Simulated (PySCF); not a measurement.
CH5AlO. Atoms are numbered in the order given.

```xyz
8

Al     0.4757     0.1155     0.0000
H      2.0432     0.3769     0.0000
C     -0.3342    -1.6477     0.0000
H     -0.0221    -2.2244     0.8767
H     -1.4252    -1.5956     0.0000
H     -0.0221    -2.2244    -0.8767
O     -0.5642     1.4615     0.0000
H     -0.2391     2.3602     0.0000
```
Charge 0, spin multiplicity 1.

The structure is a stationary point at PBE0-D3(BJ)/def2-TZVP. One conformer was computed; it need not be the lowest.

All values below come from M06-2X/def2-TZVPD (PySCF).

Atomic charges (e):

```json
[
 {"atom": "Al1", "meta-Löwdin": "0.91", "IAO": "1.08"},
 {"atom": "H2", "meta-Löwdin": "___", "IAO": "-0.24"},
 {"atom": "C3", "meta-Löwdin": "-0.67", "IAO": "-0.83"},
 {"atom": "H4", "meta-Löwdin": "0.13", "IAO": "0.16"},
 {"atom": "H5", "meta-Löwdin": "0.13", "IAO": "0.16"},
 {"atom": "H6", "meta-Löwdin": "0.13", "IAO": "0.16"},
 {"atom": "O7", "meta-Löwdin": "___", "IAO": "-0.85"},
 {"atom": "H8", "meta-Löwdin": "___", "IAO": "0.37"}
]
```

Problem. Fill in the missing entries. (An estimate is asked for; the answer gives what the named calculation found.)

Solution. 
- H2, meta-Löwdin: -0.17
- O7, meta-Löwdin: -0.80
- H8, meta-Löwdin: 0.35
